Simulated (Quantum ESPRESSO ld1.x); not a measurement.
ld1.x (Quantum ESPRESSO 7.5) input

```
 &input
    atom='Ra',
    iswitch=1,
    rel=1,
    lsd=1,
    dft='PZ',
    config='[Rn]',
    verbosity='high',
    prefix='ld1',
    max_out_wfc=37,
    file_charge='ld1.rho',
 /
```

Command: `OMP_NUM_THREADS=1 ld1.x < ld1.in > ld1.out`

It prints (banner and zero overlaps left out):

```
     Program LD1 v.7.5 starts

     --------------------------- All-electron run ----------------------------

     scalar relativistic calculation

     atomic number is 88.00
     dft =PZ   lsd =1 sic =0 latt =0  beta=0.20 tr2=1.0E-14
     Exchange-correlation= PZ
                           (   1   1   0   0   0   0   0)
     mesh =2137 r(mesh) = 100.55081 a.u. xmin = -8.00 dx = 0.00800
     1 Ry =  13.60569312 eV, c = 137.03599908

     n l     nl                  e(Ry)          e(Ha)          e(eV)
     1 0     1S 1( 1.00)   -7656.929151595   -3828.464575798-104177.8283011
     2 0     2S 1( 1.00)   -1408.012635042    -704.006317521 -19156.9878257
     2 1     2P 1( 3.00)   -1186.417687590    -593.208843795 -16142.0349730
     3 0     3S 1( 1.00)    -349.931198080    -174.965599040  -4761.0564952
     3 1     3P 1( 3.00)    -287.717457582    -143.858728791  -3914.5954340
     4 0     4S 1( 1.00)     -86.484464564     -43.242232282  -1176.6810848
     4 1     4P 1( 3.00)     -66.133980131     -33.066990066   -899.7986387
     3 2     3D 1( 5.00)    -230.082848537    -115.041424268  -3130.4366301
     5 0     5S 1( 1.00)     -18.749054821      -9.374527411   -255.0938862
     5 1     5P 1( 3.00)     -12.651368732      -6.325684366   -172.1306405
     4 2     4D 1( 5.00)     -44.439499661     -22.219749831   -604.6301949
     6 0     6S 1( 1.00)      -3.495758228      -1.747879114    -47.5622137
     5 2     5D 1( 5.00)      -6.008850049      -3.004425024    -81.7545698
     4 3     4F 1( 7.00)     -20.974220910     -10.487110455   -285.3688132
     6 1     6P 1( 3.00)      -2.121670218      -1.060835109    -28.8667939
     1 0     1S 2( 1.00)   -7656.929151595   -3828.464575798-104177.8283011
     2 0     2S 2( 1.00)   -1408.012635042    -704.006317521 -19156.9878257
     2 1     2P 2( 3.00)   -1186.417687590    -593.208843795 -16142.0349730
     3 0     3S 2( 1.00)    -349.931198080    -174.965599040  -4761.0564952
     3 1     3P 2( 3.00)    -287.717457582    -143.858728791  -3914.5954340
     4 0     4S 2( 1.00)     -86.484464564     -43.242232282  -1176.6810848
     4 1     4P 2( 3.00)     -66.133980131     -33.066990066   -899.7986387
     3 2     3D 2( 5.00)    -230.082848537    -115.041424268  -3130.4366301
     5 0     5S 2( 1.00)     -18.749054821      -9.374527411   -255.0938862
     5 1     5P 2( 3.00)     -12.651368732      -6.325684366   -172.1306405
     4 2     4D 2( 5.00)     -44.439499661     -22.219749831   -604.6301949
     6 0     6S 2( 1.00)      -3.495758228      -1.747879114    -47.5622137
     5 2     5D 2( 5.00)      -6.008850049      -3.004425024    -81.7545698
     4 3     4F 2( 7.00)     -20.974220910     -10.487110455   -285.3688132
     6 1     6P 2( 3.00)      -2.121670218      -1.060835109    -28.8667939

     final scf error:  5.7E-15 reached in  26 iterations

     Etot =  -49921.906869 Ry,  -24960.953434 Ha, -679222.144974 eV
     Total magnetization:    0.00 Bohr mag.

     Ekin =   57746.186747 Ry,   28873.093373 Ha,  785676.895899 eV
     Encl = -125544.673609 Ry,  -62772.336805 Ha,-1708122.302354 eV
     Eh   =   18723.143152 Ry,    9361.571576 Ha,  254741.340021 eV
     Exc  =    -846.563158 Ry,    -423.281579 Ha,  -11518.078540 eV
```

Run on one thread of a shared host, so times are rough (Intel(R) Xeon(R) Processor @ 2.60GHz): 0.84 s of CPU time, 0.87 s wall, 26 iterations on 2137 mesh points.
